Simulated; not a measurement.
Results of a calculation; reference values are marked as such.
Q: Isoelectronic series with 52 electrons, all held in the configuration [Kr] 4d10 5s2 5p4, which need not be the ground one along the series. Level of theory: scalar-relativistic Kohn-Sham, LDA (Slater exchange, Perdew-Wang correlation), spin-unpolarised, spherical densities, point nucleus (a radial shooting solver on a logarithmic mesh with Libxc functionals). Total energies (hartree) and orbital eigenvalues (eV):

ion    E (hartree)         5p         5s         4d
La5+    -8481.3233   -70.0773   -88.2759  -156.7669
Ta21+  -15394.7576  -495.9448  -552.7135  -851.6941
Tl29+  -19775.5685  -825.4336  -912.3866  -1371.402
Ac37+  -24845.2165  -1233.058  -1362.872  -2004.563
Bk45+  -30685.6619  -1720.666  -1912.585  -2751.691
Db53+  -37417.9549  -2290.748  -2574.403  -3613.715

Estimate the row of Tb13+.

A: E (hartree) -11644.2837; 5p -243.7097; 5s -278.5931; 4d -445.8315.

Time and hardware: 7 timed runs behind this took 0.11 to 0.12 s of wall time each (median 0.11 s), on one thread (processor not recorded).
